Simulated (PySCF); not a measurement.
Species: C₄H₇BGe.
InChI=1S/C4H7BGe/c1-3-5-6-4-2/h2-3,5H,1,6H2

Torsions of this conformer, `[CH:1]#[C:2][GeH2:3][BH:4][CH:5]=[CH2:6]`: C2–Ge3–B4–C5 -27°, Ge3–B4–C5–C6 -11°.

The closed-shell ground state was solved at several levels (PySCF, density fitting, gas phase). The structure is a single GFN2-xTB conformer in the gas phase; no vibrational or solvent corrections. The calculation is non-relativistic and has no spin–orbit coupling, an omission that weighs most on germanium.

```
                       level  basis functions  total energy (Eh)  HOMO (eV)  LUMO (eV)  gap (eV)  dipole (D)
               PBE0/pcSseg-1              161         -2257.6327      -7.71      -2.65      5.06        1.99
B3LYP/pcJ-1 (pcSseg-1 on Ge)              246         -2258.2284      -7.47      -2.81      4.66        2.03
```

What might PBE0/def2-SVPD (194 basis functions) give for the same quantities?

Total energy -2257.4862 Eh, HOMO -7.71 eV, LUMO -2.65 eV, gap 5.06 eV, dipole 1.95 D.

How far do the dipole and the HOMO energy spread over the levels?

The dipole runs from 1.95 to 2.03 D (mean 1.99 D) and the HOMO from -7.71 to -7.47 eV.

Time and hardware: 3 timed runs behind this (inputs of 13 atoms) needed 48 to 96 s of wall time each, on one thread of Arm Neoverse N1. Among them: PBE0/pcSseg-1 NMR shielding, 48 s; TDDFT PBE0/def2-SVPD, 51 s. The times give a sense of scale, and aren't a controlled comparison. The hosts were shared with other jobs.
